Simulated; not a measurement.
Values are calculated unless marked as measured or tabulated.
Species: Es-. Configuration: [Rn] 5f12 7s2.

Code: a radial shooting solver on a logarithmic mesh with Libxc functionals. Model: scalar-relativistic Kohn-Sham, PBE, spin-polarised, spherical densities, finite nucleus; open shells are filled with parallel spins first (spin-orbit coupling, left out, can overturn this in heavy ions); Fermi nuclear charge, rms radius 5.85 fm (estimated from 0.836 A^(1/3) + 0.57 fm); hard spherical wall at 8 bohr.

Energy parts (eV):
total: -919594.64
kinetic: 1117477.64
electron-nucleus: -2362313.83
Hartree: 339949.42
exchange-correlation: -14707.87

Orbitals (lengths in bohr, moments of r in powers of bohr; <r^-3> diverges for s and p1/2; r(max) is where P^2 peaks):
[
 {"orbital": "1s down", "occ.": "1", "eigenvalue (eV)": "-138976.0", "<r^-3>": "-", "r(max)": "0.007065", "<r^2>": "0.0002114", "<r^4>": "1.312e-07"},
 {"orbital": "1s up", "occ.": "1", "eigenvalue (eV)": "-138976.0", "<r^-3>": "-", "r(max)": "0.007065", "<r^2>": "0.0002114", "<r^4>": "1.312e-07"},
 {"orbital": "2s up", "occ.": "1", "eigenvalue (eV)": "-26736.49", "<r^-3>": "-", "r(max)": "0.04297", "<r^2>": "0.003125", "<r^4>": "0.00001728"},
 {"orbital": "2s down", "occ.": "1", "eigenvalue (eV)": "-26736.48", "<r^-3>": "-", "r(max)": "0.04297", "<r^2>": "0.003125", "<r^4>": "0.00001728"},
 {"orbital": "2p up", "occ.": "3", "eigenvalue (eV)": "-21591.51", "<r^-3>": "65330", "r(max)": "0.03756", "<r^2>": "0.002917", "<r^4>": "0.00001707"},
 {"orbital": "2p down", "occ.": "3", "eigenvalue (eV)": "-21591.50", "<r^-3>": "65330", "r(max)": "0.03756", "<r^2>": "0.002917", "<r^4>": "0.00001707"},
 {"orbital": "3s up", "occ.": "1", "eigenvalue (eV)": "-6896.844", "<r^-3>": "-", "r(max)": "0.1223", "<r^2>": "0.02005", "<r^4>": "0.0006077"},
 {"orbital": "3s down", "occ.": "1", "eigenvalue (eV)": "-6896.581", "<r^-3>": "-", "r(max)": "0.1223", "<r^2>": "0.02005", "<r^4>": "0.0006077"},
 {"orbital": "3p up", "occ.": "3", "eigenvalue (eV)": "-5492.267", "<r^-3>": "16310", "r(max)": "0.1269", "<r^2>": "0.02219", "<r^4>": "0.0007702"},
 {"orbital": "3p down", "occ.": "3", "eigenvalue (eV)": "-5491.987", "<r^-3>": "16320", "r(max)": "0.1269", "<r^2>": "0.02219", "<r^4>": "0.0007702"},
 {"orbital": "3d up", "occ.": "5", "eigenvalue (eV)": "-4407.168", "<r^-3>": "1686", "r(max)": "0.1042", "<r^2>": "0.01861", "<r^4>": "0.0006015"},
 {"orbital": "3d down", "occ.": "5", "eigenvalue (eV)": "-4406.946", "<r^-3>": "1686", "r(max)": "0.1042", "<r^2>": "0.01860", "<r^4>": "0.0006014"},
 {"orbital": "4s up", "occ.": "1", "eigenvalue (eV)": "-1820.661", "<r^-3>": "-", "r(max)": "0.2713", "<r^2>": "0.09107", "<r^4>": "0.01183"},
 {"orbital": "4s down", "occ.": "1", "eigenvalue (eV)": "-1820.495", "<r^-3>": "-", "r(max)": "0.2713", "<r^2>": "0.09107", "<r^4>": "0.01183"},
 {"orbital": "4p up", "occ.": "3", "eigenvalue (eV)": "-1363.146", "<r^-3>": "4459", "r(max)": "0.2936", "<r^2>": "0.1086", "<r^4>": "0.01709"},
 {"orbital": "4p down", "occ.": "3", "eigenvalue (eV)": "-1363.009", "<r^-3>": "4459", "r(max)": "0.2936", "<r^2>": "0.1086", "<r^4>": "0.01709"},
 {"orbital": "4d up", "occ.": "5", "eigenvalue (eV)": "-949.8384", "<r^-3>": "426.0", "r(max)": "0.2960", "<r^2>": "0.1174", "<r^4>": "0.02103"},
 {"orbital": "4d down", "occ.": "5", "eigenvalue (eV)": "-949.6850", "<r^-3>": "426.0", "r(max)": "0.2961", "<r^2>": "0.1174", "<r^4>": "0.02102"},
 {"orbital": "4f up", "occ.": "7", "eigenvalue (eV)": "-529.2106", "<r^-3>": "98.00", "r(max)": "0.2536", "<r^2>": "0.1117", "<r^4>": "0.02164"},
 {"orbital": "4f down", "occ.": "7", "eigenvalue (eV)": "-528.9616", "<r^-3>": "97.99", "r(max)": "0.2536", "<r^2>": "0.1117", "<r^4>": "0.02162"},
 {"orbital": "5s up", "occ.": "1", "eigenvalue (eV)": "-407.1570", "<r^-3>": "-", "r(max)": "0.5533", "<r^2>": "0.3737", "<r^4>": "0.1948"},
 {"orbital": "5s down", "occ.": "1", "eigenvalue (eV)": "-406.3697", "<r^-3>": "-", "r(max)": "0.5531", "<r^2>": "0.3732", "<r^4>": "0.1943"},
 {"orbital": "5p up", "occ.": "3", "eigenvalue (eV)": "-261.1226", "<r^-3>": "1138", "r(max)": "0.6190", "<r^2>": "0.4820", "<r^4>": "0.3304"},
 {"orbital": "5p down", "occ.": "3", "eigenvalue (eV)": "-260.1143", "<r^-3>": "1141", "r(max)": "0.6186", "<r^2>": "0.4813", "<r^4>": "0.3295"},
 {"orbital": "5d up", "occ.": "5", "eigenvalue (eV)": "-120.6394", "<r^-3>": "90.90", "r(max)": "0.6910", "<r^2>": "0.6540", "<r^4>": "0.6445"},
 {"orbital": "5d down", "occ.": "5", "eigenvalue (eV)": "-119.4634", "<r^-3>": "91.15", "r(max)": "0.6904", "<r^2>": "0.6533", "<r^4>": "0.6437"},
 {"orbital": "6s up", "occ.": "1", "eigenvalue (eV)": "-47.7367", "<r^-3>": "-", "r(max)": "1.165", "<r^2>": "1.847", "<r^4>": "4.977"},
 {"orbital": "6s down", "occ.": "1", "eigenvalue (eV)": "-46.6948", "<r^-3>": "-", "r(max)": "1.167", "<r^2>": "1.859", "<r^4>": "5.055"},
 {"orbital": "6p up", "occ.": "3", "eigenvalue (eV)": "-14.9047", "<r^-3>": "159.2", "r(max)": "1.429", "<r^2>": "3.158", "<r^4>": "15.90"},
 {"orbital": "6p down", "occ.": "3", "eigenvalue (eV)": "-14.1928", "<r^-3>": "155.9", "r(max)": "1.435", "<r^2>": "3.210", "<r^4>": "16.55"},
 {"orbital": "7s up", "occ.": "1", "eigenvalue (eV)": "2.6360", "<r^-3>": "-", "r(max)": "3.670", "<r^2>": "17.97", "<r^4>": "436.8"},
 {"orbital": "7s down", "occ.": "1", "eigenvalue (eV)": "2.6882", "<r^-3>": "-", "r(max)": "3.723", "<r^2>": "18.20", "<r^4>": "446.1"},
 {"orbital": "5f up", "occ.": "7", "eigenvalue (eV)": "5.7062", "<r^-3>": "9.874", "r(max)": "0.8505", "<r^2>": "2.111", "<r^4>": "16.33"},
 {"orbital": "7p up", "occ.": "0", "eigenvalue (eV)": "5.7973", "<r^-3>": "11.26", "r(max)": "4.846", "<r^2>": "24.53", "<r^4>": "733.3"},
 {"orbital": "7p down", "occ.": "0", "eigenvalue (eV)": "5.8126", "<r^-3>": "11.34", "r(max)": "4.864", "<r^2>": "24.65", "<r^4>": "739.3"},
 {"orbital": "6d up", "occ.": "0", "eigenvalue (eV)": "6.5050", "<r^-3>": "1.588", "r(max)": "4.079", "<r^2>": "18.12", "<r^4>": "473.5"},
 {"orbital": "6d down", "occ.": "0", "eigenvalue (eV)": "6.5804", "<r^-3>": "1.428", "r(max)": "4.219", "<r^2>": "18.64", "<r^4>": "493.8"},
 {"orbital": "5f down", "occ.": "5", "eigenvalue (eV)": "6.7714", "<r^-3>": "9.581", "r(max)": "0.8506", "<r^2>": "2.431", "<r^4>": "24.30"},
 {"orbital": "6f up", "occ.": "0", "eigenvalue (eV)": "11.6553", "<r^-3>": "0.4039", "r(max)": "5.533", "<r^2>": "29.19", "<r^4>": "990.0"},
 {"orbital": "6f down", "occ.": "0", "eigenvalue (eV)": "11.6735", "<r^-3>": "0.5603", "r(max)": "5.541", "<r^2>": "28.99", "<r^4>": "986.1"}
]

The highest occupied level is 5f down at 6.771 eV. The configuration is held as typed, so some empty levels lie below it. Spin moment in Bohr magnetons: 2. The pressure on the wall is 1.21 GPa. Summed over all electrons, <r^2> = 100.0 bohr^2, which gives a Langevin (diamagnetic) susceptibility term of -79.2 x 10^-6 cm^3/mol.

Timing: the calculation behind this took 0.53 s (wall time) on one thread (processor not recorded).
